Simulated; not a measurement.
## Molecular dynamics of Be$_{27}$HCl

input.yaml

```yaml
accuracy: low
crystal:
  lattice:
    - [6.87, 0.0, 0.0]
    - [3.435, 5.949595, 0.0]
    - [0.0, 0.0, 16.58843]
  atoms:
    - { symbol: Be, position: [0.0, 0.0, 0.060283] }
    - { symbol: Be, position: [0.3333333, 0.0, 0.060283] }
    - { symbol: Be, position: [0.6666667, 0.0, 0.060283] }
    - { symbol: Be, position: [0.0, 0.3333333, 0.060283] }
    - { symbol: Be, position: [0.3333333, 0.3333333, 0.060283] }
    - { symbol: Be, position: [0.6666667, 0.3333333, 0.060283] }
    - { symbol: Be, position: [0.0, 0.6666667, 0.060283] }
    - { symbol: Be, position: [0.3333333, 0.6666667, 0.060283] }
    - { symbol: Be, position: [0.6666667, 0.6666667, 0.060283] }
    - { symbol: Be, position: [-0.1111111, 0.2222222, 0.1684436] }
    - { symbol: Be, position: [0.2222222, 0.2222222, 0.1684436] }
    - { symbol: Be, position: [0.5555556, 0.2222222, 0.1684436] }
    - { symbol: Be, position: [-0.1111111, 0.5555556, 0.1684436] }
    - { symbol: Be, position: [0.2222222, 0.5555556, 0.1684436] }
    - { symbol: Be, position: [0.5555556, 0.5555556, 0.1684436] }
    - { symbol: Be, position: [-0.1111111, 0.8888889, 0.1684436] }
    - { symbol: Be, position: [0.2222222, 0.8888889, 0.1684436] }
    - { symbol: Be, position: [0.5555556, 0.8888889, 0.1684436] }
    - { symbol: Be, position: [0.0, 0.0, 0.2766042] }
    - { symbol: Be, position: [0.3333333, 0.0, 0.2766042] }
    - { symbol: Be, position: [0.6666667, 0.0, 0.2766042] }
    - { symbol: Be, position: [0.0, 0.3333333, 0.2766042] }
    - { symbol: Be, position: [0.3333333, 0.3333333, 0.2766042] }
    - { symbol: Be, position: [0.6666667, 0.3333333, 0.2766042] }
    - { symbol: Be, position: [0.0, 0.6666667, 0.2766042] }
    - { symbol: Be, position: [0.3333333, 0.6666667, 0.2766042] }
    - { symbol: Be, position: [0.6666667, 0.6666667, 0.2766042] }
    - { symbol: Cl, position: [0.3269305, 0.834597, 0.5833277] }
    - { symbol: H, position: [0.4914308, 0.8534173, 0.610455] }
basis:
  ecutwfc: 420.0
kpoints:
  mp_grid: { grid: [2, 2, 1] }
hamiltonian:
  xc: pbe
  dispersion: d3bj
scf:
  occupations: { method: fermi_dirac, width: 0.1 }
  lower_state_search: "off"
md:
  timestep: 0.5
  n_steps: 440
  ensemble: nve
  initial_velocities: zero
  seed: 412182
  initial_site_velocities:
    - { site: 27, velocity: [0.0, 0.0, -0.007275] }
    - { site: 28, velocity: [0.0, 0.0, -0.007275] }
  constraints: [{ sites: [0, 1, 2, 3, 4, 5, 6, 7, 8] }]
```

Run as:

```bash
$ dft run input.yaml --threads 1 --pin off --max-ram 3072MiB --backend cpu --events-out ev --progress --plain --runs-dir out
```

It starts from an unrelaxed structure (largest force component 0.21 eV/Å).

Output, in part (step lines):

```
md step     0: t =     0.00 fs  T =    38.7 K  F+E_penalty+E_count = -3597.40541074 eV  E_kin = 0.099993 eV  conserved = -3597.30541822 eV  (11 SCF iters)
md step     1: t =     0.50 fs  T =    38.8 K  F+E_penalty+E_count = -3597.40560165 eV  E_kin = 0.100182 eV  conserved = -3597.30541941 eV  (5 SCF iters)
md step     2: t =     1.00 fs  T =    38.9 K  F+E_penalty+E_count = -3597.40592926 eV  E_kin = 0.100507 eV  conserved = -3597.30542268 eV  (5 SCF iters)
md step     3: t =     1.50 fs  T =    39.0 K  F+E_penalty+E_count = -3597.40634193 eV  E_kin = 0.100915 eV  conserved = -3597.30542705 eV  (5 SCF iters)
md step     4: t =     2.00 fs  T =    39.2 K  F+E_penalty+E_count = -3597.40677159 eV  E_kin = 0.101340 eV  conserved = -3597.30543114 eV  (5 SCF iters)
md step     5: t =     2.50 fs  T =    39.3 K  F+E_penalty+E_count = -3597.40715429 eV  E_kin = 0.101721 eV  conserved = -3597.30543376 eV  (2 SCF iters)
md step     6: t =     3.00 fs  T =    39.5 K  F+E_penalty+E_count = -3597.40744892 eV  E_kin = 0.102015 eV  conserved = -3597.30543418 eV  (2 SCF iters)
md step     7: t =     3.50 fs  T =    39.5 K  F+E_penalty+E_count = -3597.40764846 eV  E_kin = 0.102216 eV  conserved = -3597.30543238 eV  (3 SCF iters)
[... lines left out ...]
md step   440: t =   220.00 fs  T =   147.5 K  F+E_penalty+E_count = -3597.68671708 eV  E_kin = 0.381275 eV  conserved = -3597.30544171 eV  (6 SCF iters)
```

The steps, from the saved trajectory:

```tsv
time (fs)	T (K)	potential energy less start (eV)	conserved less start (meV/atom)
0.0	39	0.000	0.00
7.0	40	-0.005	0.00
14.0	44	-0.013	0.00
21.0	47	-0.021	0.00
28.0	49	-0.028	0.00
35.0	51	-0.033	0.00
42.0	53	-0.037	0.00
49.0	53	-0.038	0.00
56.0	52	-0.034	0.00
63.0	50	-0.029	0.00
70.0	49	-0.026	0.00
77.0	49	-0.027	0.00
84.0	50	-0.030	0.00
91.0	52	-0.035	0.00
98.0	55	-0.042	0.00
105.0	59	-0.052	0.00
112.0	63	-0.063	0.00
119.0	67	-0.072	0.00
126.0	69	-0.079	0.00
133.0	73	-0.089	0.00
140.0	83	-0.114	0.00
147.0	104	-0.169	0.00
154.0	129	-0.234	0.00
161.0	139	-0.260	0.00
168.0	132	-0.242	0.00
175.0	113	-0.193	0.00
182.0	107	-0.177	0.00
189.0	113	-0.192	0.00
196.0	100	-0.159	0.00
203.0	90	-0.134	0.00
210.0	110	-0.185	0.00
217.0	139	-0.258	0.00
```

The run went to its last step. The conserved energy stayed within 0.0015 meV per atom of its start (net change -0.00083 meV per atom), so the integration is sound. A run of 0.22 ps of so small a system gives no equilibrium averages. Limits of this set-up: coarse k mesh, thin slab, slab without dipole correction, low accuracy level.

Mean squared displacements from the first frame to the last: Be 0.02 Å², Cl 3.36 Å², H 11.19 Å².

Last frame:

```xyz
29
Lattice="6.8700 0.0000 0.0000 3.4350 5.9496 0.0000 0.0000 0.0000 16.5884" Properties=species:S:1:pos:R:3
Be 0.000 0.000 1.000
Be 2.290 0.000 1.000
Be 4.580 0.000 1.000
Be 1.145 1.983 1.000
Be 3.435 1.983 1.000
Be 5.725 1.983 1.000
Be 2.290 3.966 1.000
Be 4.580 3.966 1.000
Be 6.870 3.966 1.000
Be 0.172 1.242 2.836
Be 2.276 1.512 2.833
Be 4.421 1.212 2.839
Be 0.994 3.200 2.835
Be 3.608 3.222 2.834
Be 5.711 3.495 2.838
Be 2.272 5.478 2.836
Be 4.422 5.178 2.845
Be 7.041 5.208 2.825
Be -0.004 0.005 4.690
Be 2.298 0.004 4.480
Be 4.576 -0.004 4.692
Be 1.145 1.985 4.691
Be 3.434 1.982 4.692
Be 5.724 1.983 4.507
Be 2.294 3.966 4.506
Be 4.580 3.962 4.709
Be 6.878 3.967 4.673
Cl 5.121 4.960 7.844
H 5.870 5.231 6.814
```

Time of the run: 25 min on 1 thread of Intel(R) Xeon(R) Platinum 8488C (Sapphire Rapids), on a shared host, peak memory 0.98 GiB.
